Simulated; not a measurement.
The numbers below are computed, except where a source is named.
Q: The californium ion Cf9+ is in [Hg] 5f4 6p5. Code: a radial shooting solver on a logarithmic mesh with Libxc functionals. Model: scalar-relativistic Kohn-Sham, BLYP, spin-polarised, spherical densities, finite nucleus; Fermi nuclear charge, rms radius of each element as measured or else 0.836 A^(1/3) + 0.57 fm. Open shells are filled with parallel spins first. One electron is removed from 5f, 6p, 5d, 6s in turn, with full relaxation. Which removal costs least, and what does each cost?

A: 6p 151.19 eV; 5f 154.25 eV; 6s 193.27 eV; 5d 283.13 eV. The 6p electron leaves first.

Run times: 5 timed runs behind this needed 0.24 to 0.25 s of wall time each (median 0.24 s), on one thread (processor not recorded).
